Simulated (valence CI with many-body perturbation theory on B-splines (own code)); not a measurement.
Ac LXXXIV: key properties

Calculated by configuration interaction combined with many-body perturbation theory (CI+MBPT): four valence electrons over a frozen Dirac-Fock core [He], a basis of 11 s, 11 p, 10 d, 8 f, 5 g, 2 h functions for each j, with the one-electron correlation potential Σ1 (screened to all orders), the two-electron term Σ2, the three-electron term Σ3, Breit, model QED; selected single and double excitations, second order for the rest, scaled by the run's own slope (own B-spline code, finite nucleus).

No measured spectrum was set against this ion. As an estimate, large intervals hold to a few tenths of a per cent, small ones and those within an open d or f shell to about a per cent. Among the levels kept, up to 1000 cm⁻¹ of a level comes from second order outside the variational space, and about a tenth of that is noise between levels of different J, which matters for small intervals.

Levels are named by their leading jj configuration (3d3/2^4 stands for four electrons in 3d with j = 3/2), which in mixed levels can hold well under half, so a name can repeat and another be missing.

Rates and lifetimes use the calculated energies. Strong lines usually hold to 10 to 20 %, long lifetimes can be off by a factor of two.

(1) What is the ground level?

(2) What is the ionisation energy?

(3) How well does LS coupling describe the low levels?

(4) Where does the other parity begin?

(5) Name the longest-lived excited levels whose lifetime is computed, and their main decay.

(6) Among levels below 190840 × 10³ cm⁻¹, which E1 lines absorb most strongly from the ground level?

## Answers

(1) (2s^2 2p1/2^2) J=0, composition 68 % 2s2 2p2 3P + 32 % 2s2 2p2 1S.

(2) 28615 eV; NIST lists 28610 ± 190 eV (theoretical).

(3) Among the lowest 20 levels the leading LS term, summed over configurations, holds 67 % on average. For single configurations the figures are 67 % in LS and 100 % in jj coupling. Terms mix most in the J = 1 level at 31612 × 10³ cm⁻¹, where the leading one holds 32 %.

(4) At (2s 2p1/2^2 2p3/2) J=2, 30694 × 10³ cm⁻¹.

(5) (2s^2 2p1/2 2p3/2) J=2 at 27475 × 10³ cm⁻¹ lives 367 ps, mostly by E2 to (2s^2 2p1/2^2) J=0; (2s 2p1/2^2 2p3/2) J=2 at 30694 × 10³ cm⁻¹ lives 18.1 ps, mostly by E1 to (2s^2 2p1/2 2p3/2) J=1; (2s^2 2p1/2 2p3/2) J=1 at 27337 × 10³ cm⁻¹ lives 4.41 ps, mostly by M1 to (2s^2 2p1/2^2) J=0.

(6) to (2s^2 2p1/2 3d3/2) J=1 at 0.07063 nm, f = 1.00; to (2s 2p1/2^2 2p3/2) J=1 at 0.3163 nm, f = 0.378; to (2s 2p1/2^2 3p1/2) J=1 at 0.07375 nm, f = 0.292.

Time and hardware: the calculation behind this took 88 s on one thread of Arm Neoverse V2. The host was shared, so the time is rough.
